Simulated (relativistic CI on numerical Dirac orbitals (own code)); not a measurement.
**Electric-dipole lines of Rg89+**

Computed by Dirac-Coulomb-Breit CI, orbitals from a KLI potential per configuration, QED by a radiative potential, unscaled Slater integrals (own radial code, finite nucleus).

Configuration list (outside the closed core [Ne]): 3s²3p⁶3d⁴, 3s²3p⁵3d⁵, 3s²3p⁴3d⁶, 3s3p⁶3d⁵, 3p⁶3d⁶, 3s3p⁵3d⁶, 3s²3p⁶3d³4s, 3s²3p⁶3d³4p, 3s²3p⁶3d³4d, 3s²3p⁵3d⁴4s, 3s²3p⁶3d³4f, 3s²3p⁶3d²4s², 3s²3p⁶3d²4s4p, 3s²3p⁶3d²4s4d, 3s²3p⁶3d³5s, 3s²3p⁶3d²4p². Levels of other configurations are missing.

| λ vac (Å) | Lower | Upper | A (s⁻¹) | log gf | S velocity/length |
| --- | --- | --- | --- | --- | --- |
| 11.310 | 3s²3p⁶3d⁴ ³G4 [14] | 3s²3p⁵3d⁵ ³G°3 [135] | 6.43e+12 | -0.06 | 0.88 |
| 11.328 | 3s²3p⁶3d⁴ ³H4 [8] | 3s²3p⁵3d⁵ ³G°3 [124] | 6.39e+12 | -0.07 | 0.85 |
| 11.363 | 3s²3p⁶3d⁴ ³F4 [19] | 3s²3p⁵3d⁵ ³D°3 [143] | 1.11e+13 | 0.18 | 0.84 |
| 11.368 | 3s²3p⁶3d⁴ ¹I6 [11] | 3s²3p⁵3d⁵ ¹H°5 [128] | 9.80e+12 | 0.32 | 0.79 |
| 11.369 | 3s²3p⁶3d⁴ ⁵D4 [24] | 3s²3p⁵3d⁵ ³G°3 [183] | 8.76e+12 | 0.08 | 0.88 |
| 11.372 | 3s²3p⁶3d⁴ ⁵D2 [6] | 3s²3p⁵3d⁵ ⁵P°1 [119] | 1.06e+13 | -0.21 | 0.90 |
| 11.383 | 3s²3p⁶3d⁴ ¹D2 [4] | 3s²3p⁵3d⁵ ³D°1 [68] | 1.09e+13 | -0.20 | 0.86 |
| 11.395 | 3s²3p⁶3d⁴ ³H6 [26] | 3s²3p⁵3d⁵ ³G°5 [188] | 1.13e+13 | 0.38 | 0.81 |
| 11.402 | 3s²3p⁶3d⁴ ³F3 [5] | 3s²3p⁵3d⁵ ³D°2 [69] | 1.03e+13 | 0.00 | 0.84 |
| 11.416 | 3s²3p⁵3d⁵ ³F°4 [16] | 3s²3p⁴3d⁶ ³F4 [139] | 6.89e+12 | 0.08 | 0.95 |
| 11.417 | 3s²3p⁶3d⁴ ¹G4 [3] | 3s²3p⁵3d⁵ ¹G°4 [64] | 1.09e+13 | 0.28 | 0.95 |
| 11.418 | 3s²3p⁶3d⁴ ⁵D1 [2] | 3s²3p⁵3d⁵ ³D°1 [60] | 1.12e+13 | -0.18 | 0.95 |
| 11.433 | 3s²3p⁶3d⁴ ³H5 [10] | 3s²3p⁵3d⁵ ³G°4 [123] | 8.94e+12 | 0.20 | 0.83 |
| 11.443 | 3s²3p⁶3d⁴ ¹G4 [3] | 3s²3p⁵3d⁵ ³F°3 [63] | 8.33e+12 | 0.06 | 0.84 |
| 11.468 | 3s²3p⁶3d⁴ ³F3 [5] | 3s²3p⁵3d⁵ ³F°3 [67] | 8.49e+12 | 0.07 | 0.95 |
| 11.474 | 3s²3p⁶3d⁴ ³G5 [27] | 3s²3p⁵3d⁵ ³F°4 [184] | 7.88e+12 | 0.15 | 0.85 |
| 11.496 | 3s²3p⁶3d⁴ ³P0 [1] | 3s²3p⁵3d⁵ ³D°1 [23] | 9.99e+12 | -0.23 | 0.95 |
| 11.518 | 3s²3p⁶3d⁴ ¹D2 [4] | 3s²3p⁵3d⁵ ³D°2 [66] | 9.18e+12 | -0.04 | 0.98 |
| 11.528 | 3s²3p⁵3d⁵ ³D°3 [20] | 3s²3p⁴3d⁶ ³D3 [144] | 7.64e+12 | 0.03 | 0.96 |
| 11.623 | 3s²3p⁵3d⁵ ³I°7 [35] | 3s²3p⁴3d⁶ ³I7 [198] | 7.02e+12 | 0.33 | 0.94 |
| 11.627 | 3s²3p⁶3d⁴ ³H5 [10] | 3s²3p⁵3d⁵ ³H°5 [112] | 7.70e+12 | 0.23 | 0.95 |
| 11.637 | 3s²3p⁶3d⁴ ³F4 [19] | 3s²3p⁵3d⁵ ³F°4 [137] | 8.03e+12 | 0.17 | 0.95 |
| 11.643 | 3s²3p⁵3d⁵ ³H°6 [32] | 3s²3p⁴3d⁶ ³H6 [192] | 5.79e+12 | 0.18 | 0.95 |
| 11.647 | 3s²3p⁶3d⁴ ¹I6 [11] | 3s²3p⁵3d⁵ ¹I°6 [113] | 8.41e+12 | 0.35 | 0.96 |
| 11.775 | 3s²3p⁶3d⁴ ¹G4 [3] | 3s²3p⁵3d⁵ ³G°5 [56] | 2.27e+12 | -0.28 | 1.04 |
| 11.804 | 3s²3p⁵3d⁵ ³D°1 [23] | 3s²3p⁴3d⁶ ³D2 [148] | 1.19e+13 | 0.09 | 0.97 |
| 11.848 | 3s²3p⁶3d⁴ ³F3 [5] | 3s²3p⁵3d⁵ ³F°4 [58] | 3.30e+12 | -0.20 | 0.98 |
| 11.912 | 3s²3p⁵3d⁵ ³F°4 [16] | 3s²3p⁴3d⁶ ³G5 [121] | 4.41e+12 | 0.01 | 1.05 |
| 11.956 | 3s²3p⁶3d⁴ ³H6 [26] | 3s²3p⁵3d⁵ ³H°6 [164] | 5.19e+12 | 0.16 | 0.92 |
| 12.109 | 3s²3p⁶3d⁴ ¹G4 [3] | 3s²3p⁵3d⁵ ³G°5 [51] | 1.61e+12 | -0.41 | 1.02 |

Terms are leading LS components. Brackets give the number of a level in order of energy, since labels repeat. The list gives strong lines, with weight on those to low levels, among the lowest 200 of 2424 levels, so that lines to higher ones, which can be the strongest, are missing. Levels whose partners in the same complex of configurations lie outside the list can be far off, and so can their lines. Rates are taken at the computed energies, electric ones in the length gauge. A velocity-to-length ratio far from 1 marks an uncertain rate.

At this charge energies of transitions that change n are usually good to better than 1 %, and those within a shell (Δn = 0) to a few per cent.

LS names give the leading component of a level, which can be under half, so a name can repeat, a term be missing and a line seem to break the LS rules.

Run time: the run behind this took 2.1 s of wall time on one thread (processor not recorded).
